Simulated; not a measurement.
Reactions of B2FH3O (`BOBF`).

Isolated molecules relaxed with PBE0-D4/def2-TZVP; ΔE leaves out vibrations. CCSD(T)/CBS adds triple-zeta CCSD(T) − MP2 to the extrapolated MP2 energy (def2 sets, frozen cores). This one scheme is used for every species. For Ge outer-core shells are correlated without core-valence functions, which leaves a few kJ/mol of doubt a bond. Scalar relativity is left out up to krypton. One conformer a species, not always the lowest.

Task: Order these by ΔE at CCSD(T)/CBS, lowest first. (Best estimate.)
A. `BOBF` + `C[SiH](Cl)[GeH3]` → `B[SiH](C)Cl` + `FB[O][GeH3]`
B. `BOBF` + `[OH][GeH2][F]` → `B[O][GeH2][F]` + `OBF`
C. `BOBF` + `C[SiH](N)[CH2][AlH2]` → `C[SiH](N)BF` + `BO[CH2][AlH2]`
D. `BOBF` + `[SiH3][GeH2][Cl]` → `[BH2][GeH2][Cl]` + `FBO[SiH3]`
E. `BOBF` + `BN([SiH3])[SiH3]` → `FBN([SiH3])[SiH3]` + `BOB`
F. `BOBF` + `[SiH3]C1O[SiH2]O1` → `BOB[SiH3]` + `FC1O[SiH2]O1`
G. `BOBF` + `SBS` → `BSBS` + `OBF`
H. `BOBF` + `OCCO` → `OCBF` + `BOCO`

Result: B (-23.9 kJ/mol), E (+15.1 kJ/mol), G (+35.0 kJ/mol), D (+55.8 kJ/mol), A (+131.2 kJ/mol), H (+154.0 kJ/mol), F (+178.8 kJ/mol), C (+289.1 kJ/mol).

Largest T1 diagnostic: 0.015, for `BSBS`.

Wall-clock times of runs on species here (5 to 15 atoms): PBE0-D4/def2-TZVP relaxation (24 runs), 11 to 86 s each; PBE0-D4/def2-TZVP vibrational analysis (20 runs), 24 s to 5 min each. They ran on 2 to 4 threads of various AMD EPYC, Arm Neoverse and Intel Xeon processors (where recorded). Some hosts were shared, and the program was a development build.
